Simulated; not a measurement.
Ligand exchange: AlH(CH3)(SH) + B(SH)3 → Al(CH3)(SH)2 + BH(SH)2

Species: AlH(CH3)(SH), singlet; B(SH)3, singlet; Al(CH3)(SH)2, singlet; BH(SH)2, singlet. The partners trade H for SH: Al–H and B–SH bonds give way to Al–SH and B–H.

Shapes, held fixed at every level: PBE0-D4/def2-TZVP. Flexible molecules stand in one conformer, not always the lowest. Programs: an electronic-structure code. Electronic energies: no zero-point or thermal term.

Question: Estimate ΔE of this reaction.

Answer: The highest level, CCSD(T)/CBS estimate, gives ΔE = -65.5 kJ/mol; the levels span -66.9 to -62.7. The column of differences is taken from that level and isn't an error. No measured value is set beside it here. The CBS estimate extrapolates MP2 from def2-TZVPP and def2-QZVPP and adds CCSD(T) − MP2 in the triple-zeta set, cores frozen. Core time is wall time times threads, on shared x86 and Arm servers, and rough.

| level | kind | ΔE (kJ/mol) | less CCSD(T)/CBS estimate | core time (sum over the molecules) |
| --- | --- | --- | --- | --- |
| r2SCAN-D4/def2-TZVPP | meta-GGA | -65.4 | +0.1 | 40 s |
| B3LYP-D4/def2-TZVPP | global hybrid | -63.5 | +2.0 | 42 s |
| PBE0-D4/def2-TZVPP | global hybrid | -62.7 | +2.8 | 26 s |
| wB97X-V/def2-TZVPP | range-separated hybrid | -63.3 | +2.2 | 68 s |
| B2PLYP/def2-TZVPP | double hybrid | -66.1 | -0.6 | 47 s |
| CCSD(T)/def2-TZVPP | coupled cluster or CI | -65.1 | +0.4 | 3.8 min |
| CCSD/def2-TZVPP | coupled cluster or CI | -66.9 | -1.4 | – |
| CCSD(T)/CBS estimate | coupled cluster or CI | -65.5 | 0.0 | 6.1 min |

Time and hardware: 27 of the runs behind this (inputs of 6 to 9 atoms) needed 2.2 s to 2.4 min of wall time each (median 6 s), on 2 threads of AMD EPYC 7R13 (where recorded), plus one NVIDIA H100 GPU for one of the runs. Some hosts and some GPUs were shared, so the times are rough. The program was a development build.
